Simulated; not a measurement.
One change: `OC(O)=[CH][SnH3]` becomes `OC(O)=CF`.

PBE0-D4/def2-TZVP geometries, multiplicity 1. Each molecule was computed in one conformer, which needn't be the lowest.

Elements past krypton have def2 core potentials.

| property | `OC(O)=[CH][SnH3]` |
| --- | --- |
| size of the dipole moment (ωB97M-V/def2-TZVPP) / D | 1.09 |
| HOMO energy (PBE/def2-TZVPP) / eV | -5.29 |
| LUMO energy (PBE0/def2-TZVPP) / eV | 0.21 |
| HOMO–LUMO gap (PBE0/def2-TZVPP) / eV | 6.69 |
| HOMO energy (B3LYP/def2-TZVPP) / eV | -6.28 |
| size of the dipole moment (B3LYP/def2-TZVPP) / D | 1.06 |

**Question.** Give the same properties after the change, and the shifts. (An estimate is asked.)

**Answer.** The calculation gave: 
```csv
property,`OC(O)=CF`,shift
size of the dipole moment (ωB97M-V/def2-TZVPP) / D,1.37,0.28
HOMO energy (PBE/def2-TZVPP) / eV,-4.95,0.34
LUMO energy (PBE0/def2-TZVPP) / eV,0.97,0.76
HOMO–LUMO gap (PBE0/def2-TZVPP) / eV,7.24,0.55
HOMO energy (B3LYP/def2-TZVPP) / eV,-6.09,0.19
size of the dipole moment (B3LYP/def2-TZVPP) / D,1.36,0.30
```

With PBE0 the HOMO rises by 0.21 eV and the LUMO rises by 0.76 eV, so the gap widens by about 0.55 eV. PBE moves the HOMO by 0.34 eV and ωB97M-V by 0.15 eV. Dipoles are sizes alone; their direction can turn.

B3LYP here is the variant with VWN-RPA as its local correlation; programs differ in this.

Positive LUMOs are unbound, so they and the gaps depend on the basis.

Wall times of runs on species here (8 to 11 atoms): PBE0-D4/def2-TZVPP single point (2 runs), 1.6 to 2.5 s each on 2 to 4 threads; B97M-V/def2-TZVPP single point, 4 s on 2 threads; PBE0-D4/def2-TZVP relaxation (2 runs), 29 to 32 s each on 2 to 4 threads; PBE0-D4/def2-TZVP vibrational analysis, 64 s on 2 threads. They ran on Arm Neoverse V2 or Intel Xeon Platinum 8581C. The hosts were shared, and the program was a development build.
